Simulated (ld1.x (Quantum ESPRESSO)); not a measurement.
## Pa (Z = 91), ultrasoft: configuration errors across variants

protactinium (Pa), ultrasoft, made with ld1.x (Quantum ESPRESSO) 7.5 (PBEsol, scalar-relativistic). Core [Xe] 4f14 5d10, reference 5f2 6s2 6p6 6d1 7s1 7p0 (charge +1). Waves: 6s (bound): rcut 1.95, rcutus 2.30 bohr; 7s (bound): rcut 1.95, rcutus 2.30 bohr; 6p (bound): rcut 2.35, rcutus 2.85 bohr; 7p (bound, empty): rcut 2.35, rcutus 2.85 bohr; 6d (bound): rcut 3.80, rcutus 4.65 bohr; 6d channel at 3 Ry: rcut 3.80, rcutus 4.65 bohr; 5f (bound): rcut 0.95, rcutus 1.20 bohr; 5f channel at 1.45 Ry: rcut 0.95, rcutus 1.20 bohr. Local part: all-electron potential smoothed inside 3.35 bohr (lloc = -1). Core correction: none. Augmentation charge: PSQ, radius 0.95 bohr.

All-electron excitation energies from the reference (eV): (1) 5f2 6s2 6p6 6d1 7s2 7p0 -6.628; (2) 5f2 6s2 6p6 6d1 7s0 7p0 11.812; (3) 5f2 6s2 6p6 6d0 7s0 7p0 29.665; (4) 5f3 6s2 6p6 6d1 7s0 7p0 2.061; (5) 5f2 6s2 6p6 6d1 7s1.5 7p0 -3.935; (6) 5f2 6s2 6p6 6d1.5 7s1.5 7p0 -5.707; (7) 5f2 6s2 6p5 6d1 7s2 7p0 20.071.

The overlap operator is not positive definite (basis up to 400 Ry) in “waves 6s (bound): rcut 1.95, rcutus 3.38 bohr; 7s (bound): rcut 1.95, rcutus 3.38 bohr”, “local potential all-electron potential smoothed inside 3.15 bohr (lloc = -1)”. Such files are unfit for use, however small their errors in these radial tests.

5 further variants failed, have other tests or too few solved ones, and are left out.

Errors AE − PS in meV (a dash: test not solved or not reliable):

| change | (1) | (2) | (3) | (4) | (5) | (6) | (7) | bound ghosts |
| --- | --- | --- | --- | --- | --- | --- | --- | --- |
| base | +12 | +11 | -5.0 | +58 | +4.6 | +14 | +11 | none |
| waves 6s (bound): rcut 1.95, rcutus 3.38 bohr; 7s (bound): rcut 1.95, rcutus 3.38 bohr | – | – | – | – | – | – | – | not determined (overlap not positive) |
| local potential all-electron potential smoothed inside 3.15 bohr (lloc = -1) | +16 | +18 | -3.1 | +3.7 | +5.7 | +23 | +17 | not determined (overlap not positive) |
| core correction a·sin(br)/r model core inside 0.60 bohr | +6.6 | -0.1 | -11 | -57 | +2.9 | +14 | -12 | none |
| wave 5f channel at 1.45 Ry: rcut 0.95, rcutus 1.20 bohr becomes 5f channel at -0.16 Ry: rcut 0.95, rcutus 1.20 bohr | +12 | +11 | -4.7 | +58 | +4.6 | +14 | +10 | none |

**Question.** Give the same row for: waves 6p (bound): rcut 2.35, rcutus 2.92 bohr; 7p (bound): rcut 2.35, rcutus 2.92 bohr.

**Answer.** +12, +11, -4.7, +57, +4.6, +14, +10; bound ghosts: none.

Timing: 6 timed runs behind this took 2.8 to 5.7 s of wall time each (median 5.1 s), on one thread (processor not recorded).
